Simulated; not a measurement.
**Worked example: C2H7ClGe → GeH2(CH2)Cl + CH3**

Species: C2H7ClGe `C[CH2][GeH2][Cl]`, singlet; GeH2(CH2)Cl, doublet; CH3 (methyl radical) `[CH3]`, doublet. 

Shapes, held fixed at every level: PBE0-D4/def2-TZVP. Flexible molecules stand in one conformer, not always the lowest. Programs: an electronic-structure code. The zero-point and thermal change to 298 K, harmonic and unscaled (PBE0-D4/def2-TZVP), is -26.2 kJ/mol.

At CCSD(T)/def2-TZVPP; 1 Eh = 2625.50 kJ/mol:

```
    species   energy (Eh)
   C2H7ClGe  -2615.655730
GeH2(CH2)Cl  -2575.744778
        CH3    -39.761719
```

Q: Work out ΔH(298 K) of the reaction at this level.

A: 
1. Products less reactants: (-2575.744778) + (-39.761719) − [(-2615.655730)] = 0.149233 Eh = +391.8 kJ/mol.
2. With the thermal change: +391.8 + (-26.2) = +365.6 kJ/mol.

Other levels give +243.5 (HF/def2-SVP) to +448.0 kJ/mol (SPW92/def2-TZVPP). No measured value is set beside it here. Open shells run unrestricted. Relativity is left out for Ge. Outer-core shells of Ge are correlated, in sets that cover them unevenly. The median of the other levels is +356.1 kJ/mol.

Cost: 24 timed runs behind this (inputs of 4 to 11 atoms) took 0.25 s to 2.5 min of wall time each (median 4.2 s), on 2 to 4 threads of AMD EPYC 7B13 (where recorded). Some hosts were shared with other jobs. The program was a development build.
